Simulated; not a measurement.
Reaction (isomerisation): `[CH3][GeH2][CH2]Cl` → `C[CH](Cl)[GeH3]`

Calculated with an electronic-structure code (gas phase, PBE0-D4/def2-TZVP geometries, no zero-point term in ΔE). CBS: MP2 limit from def2 TZ/QZ plus the TZ coupled-cluster correction, frozen cores. DFT in def2-TZVPP. B3LYP here is the variant with VWN-RPA as its local correlation; programs differ in this. For Ge outer-core shells are correlated without core-valence functions, which leaves a few kJ/mol of doubt a bond. Scalar relativity is left out up to krypton. Each species was taken in one conformer, which may not be the lowest.

```tsv
level	ΔE (kcal/mol)	difference from CCSD(T)/CBS
PBE-D4	6.1	-0.2
r2SCAN-D4	6.4	0.1
PBE0-D4	6.4	0.1
B3LYP-D4	6.3	0.0
ωB97X-V	6.3	0.0
ωB97M-V	6.5	0.2
B2PLYP	6.9	0.6
PBE	6.4	0.1
r2SCAN	6.4	0.1
PBE0	6.6	0.3
B3LYP	6.8	0.5
HF/def2-TZVPP	6.8	0.5
MP2/def2-TZVPP	7.1	0.8
SCS-MP2/def2-TZVPP	6.8	0.5
CCSD/def2-TZVPP	7.0	0.7
CCSD(T)/def2-TZVPP	6.8	0.5
HF/def2-QZVPP	6.6	0.3
MP2/def2-QZVPP	6.7	0.4
SCS-MP2/def2-QZVPP	6.5	0.2
HF/CBS(def2)	6.6	0.3
MP2/CBS(def2)	6.6	0.3
CCSD/CBS(def2)	6.5	0.2
CCSD(T)/CBS	6.3	0
```

Largest T1 diagnostic among the species: 0.010.

CCSD(T)/CBS has its own doubt, a few kJ/mol and more with outer-core shells, so smaller differences from it don't rank the levels.

Wall times of runs on species here (11 atoms): PBE-D4/def2-TZVPP single point (2 runs), 2.3 to 3.8 s each; B3LYP-D4/def2-TZVPP single point (2 runs), 4.5 to 7 s each; wB97M-V/def2-TZVPP single point (2 runs), 11 to 14 s each; CCSD(T)/def2-TZVPP single point (2 runs), 2.4 to 3.2 min each. They ran on 4 threads of Arm Neoverse V1 or Arm Neoverse V2. The hosts were shared with other jobs. The program was a development build.
